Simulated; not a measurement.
`B[CH](C)[ZnH]` → `C[B](C)[ZnH]`  (isomerisation)

Isolated molecules relaxed with PBE0-D4/def2-TZVP; ΔE leaves out vibrations. CCSD(T)/CBS is the MP2 limit (def2-TZVPP, def2-QZVPP) plus CCSD(T) − MP2 in def2-TZVPP, frozen cores. Functionals use def2-TZVPP. Scalar relativity is left out up to krypton.

| level | ΔE (kcal/mol) |
| --- | --- |
| PBE-D4 | -0.7 |
| B2PLYP | 0.0 |
| r2SCAN | -0.3 |
| CCSD/CBS(def2) | -0.1 |

Problem. What does CCSD(T)/CBS give? (An estimate is asked.)

Solution. The calculation gave: +0.9 kcal/mol. The listed levels differ from it by -1.6, -0.9, -1.2, -1.0 kcal/mol.

Largest T1 diagnostic among the species: 0.014.

In def2-TZVPP, CCSD(T) changes the Hartree–Fock value by +3.7 kcal/mol (the triples alone add +0.9 kcal/mol) and MP2 by +4.9 kcal/mol.

Wall-clock time of a run on species here: PBE0-D4/def2-TZVP vibrational analysis, 2.2 min. It ran on 4 threads (processor not recorded). Development build of the program.
